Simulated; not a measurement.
The structure below was handed to an optimiser as a first guess. [trisilylamine]+ (intended: bonds 9 H–Si, 3 N–Si), reference geometry (rough parent molecule geometry).

```xyz
13

Si     0.2905     1.6501     0.4656
N      0.0274     0.0359    -0.1418
Si    -1.6023    -0.5086    -0.4450
Si     1.3158    -1.1363    -0.0412
H     -0.6715     2.5291    -0.1953
H      0.0998     1.6986     1.9187
H      1.6611     2.0273     0.1276
H     -2.3451     0.6204    -1.0005
H     -1.5256    -1.6070    -1.4055
H     -2.2382    -0.9678     0.7939
H      1.3662    -1.7434     1.2926
H      1.0545    -2.1619    -1.0486
H      2.5675    -0.4364    -0.3205
```
Charge +1, spin multiplicity 2.

Question: What does the optimisation end at, by PBE0/def2-TZVP, unrestricted?

Answer: After 7 energy evaluations the energy has fallen by 36.44 kJ/mol and the intended bonds are there. The end point (C3v): saddle of order 3, 150i, 67i, 67i cm⁻¹. The lowest imaginary mode moves mainly H11, H10, H6, H12, H9. The symmetry of the start probably held the run here.
Displaced along the imaginary mode, the structure relaxes by a further 8.16 kJ/mol and now the bonds are those of the previous point (now against before: another conformation, H–Si–N–Si torsions 0/59° against 32°). The end point (C3h): minimum.

Final geometry:
Bonds (Å): Si1–N2 1.811, Si1–H5 1.475, Si1–H6 1.482, Si1–H7 1.482, N2–Si3 1.811, N2–Si4 1.811, Si3–H8 1.482, Si3–H9 1.475, Si3–H10 1.482, Si4–H11 1.482, Si4–H12 1.482, Si4–H13 1.475; angles (°): N2–Si1–H5 106.8, N2–Si1–H6 103.5, N2–Si1–H7 103.6, H5–Si1–H6 114.5, H5–Si1–H7 114.5, H6–Si1–H7 112.4, Si1–N2–Si3 120.0, Si1–N2–Si4 120.0, Si3–N2–Si4 120.0, N2–Si3–H8 103.5, N2–Si3–H9 106.8, N2–Si3–H10 103.5, H8–Si3–H9 114.6, H8–Si3–H10 112.3, H9–Si3–H10 114.5, N2–Si4–H11 103.5, N2–Si4–H12 103.5, N2–Si4–H13 106.8, H11–Si4–H12 112.3, H11–Si4–H13 114.5, H12–Si4–H13 114.5.

At the end point <S²> = 0.76. Bonds are judged by distance (1.2 times the sum of covalent radii, 1.32 for bridging hydrogen, 1.5 where pieces are held stiffly; atoms across a flat four-ring of two O, N, S or halogen bridges, and doubly bridged s-block atoms, are not joined).
